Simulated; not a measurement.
Relative stability

The two ends of one reaction step of C$_{2}$H$_{10}$BN, singlet (PBE0-D4/def2-TZVP).

A:

```xyz
14
angstrom
B -0.3592 1.0253 -0.0095
N 0.6291 0.0225 0.8340
C 0.1871 -1.3762 0.9116
H 0.1520 2.1205 0.1550
H -1.4272 0.9376 0.5732
H 1.5550 0.0706 0.4168
C -0.3947 0.5578 -1.5471
H 0.7142 0.4103 1.7682
H 0.1423 -1.7848 -0.0957
H 0.8608 -1.9797 1.5229
H -0.8160 -1.3919 1.3351
H -0.9668 1.2849 -2.1315
H -0.8764 -0.4121 -1.7200
H 0.5999 0.5152 -2.0132
```

B:

B1  (-0.761, 1.159, 1.321)
N2  (0.126, 0.124, 1.553)
C3  (-0.001, -1.245, 1.109)
H4  (-0.508, 2.245, 1.757)
H5  (-1.757, 0.939, 0.691)
H6  (1.115, 0.584, -1.526)
C7  (0.413, 0.259, -2.295)
H8  (0.965, 0.304, 2.083)
H9  (-0.930, -1.350, 0.548)
H10  (0.827, -1.533, 0.455)
H11  (-0.028, -1.940, 1.953)
H12  (-0.603, 0.459, -1.958)
H13  (0.535, -0.809, -2.474)
H14  (0.606, 0.805, -3.218)
(Å)

Basis: def2-TZVPP; cores frozen in the correlated methods. B3LYP uses VWN-RPA correlation.

**Question.** Which structure is lower at CCSD(T), and by how much? (An estimate is asked for; the value comes from the calculation.)

**Answer.** Computed: B, by 34.3 kJ/mol (electronic energy, against the other). By their contacts, A is C₂H₁₀BN ([CH3][BH2][NH2][CH3]) and B is a complex of CH₆BN ([BH2][NH][CH3]) + CH₄.

**Question.** Do the other methods give the same order? (A judgement: the text doesn't fix the answer.)

**Answer.** By the calculation: Not all: SPW92 gives the other order.

```csv
method,E(B) − E(A) (kJ/mol)
SPW92,0.4
PBE-D4,-30.7
BLYP-D4,-52.2
r2SCAN-D4,-33.1
B97M-V,-38.5
PBE0-D4,-26.7
B3LYP-D4,-47.8
r2SCAN0-D4,-29.5
BHLYP-D4,-46.0
CAM-B3LYP-D4,-42.9
wB97X-V,-34.5
wB97M-V,-35.4
B2PLYP,-47.2
PBE-QIDH,-25.5
RPA on PBE,-38.6
HF,-73.2
MP2,-31.0
CCSD,-37.8
CCSD(T),-34.3
```

T1 diagnostic: at most 0.012.

Labels in which every atom is bracketed show which atoms are joined, not bond orders.

For scale, one of the runs: CCSD(T)/def2-TZVPP, 264 basis functions, launched by `dft run in.yaml --threads 4 --pin off --events-out ev --progress --plain --max-ram 9574MiB`. Hardware: 4 CPU threads of an Arm Neoverse V1, shared host. Wall time 2.1 min; peak host memory 6.7 GiB.
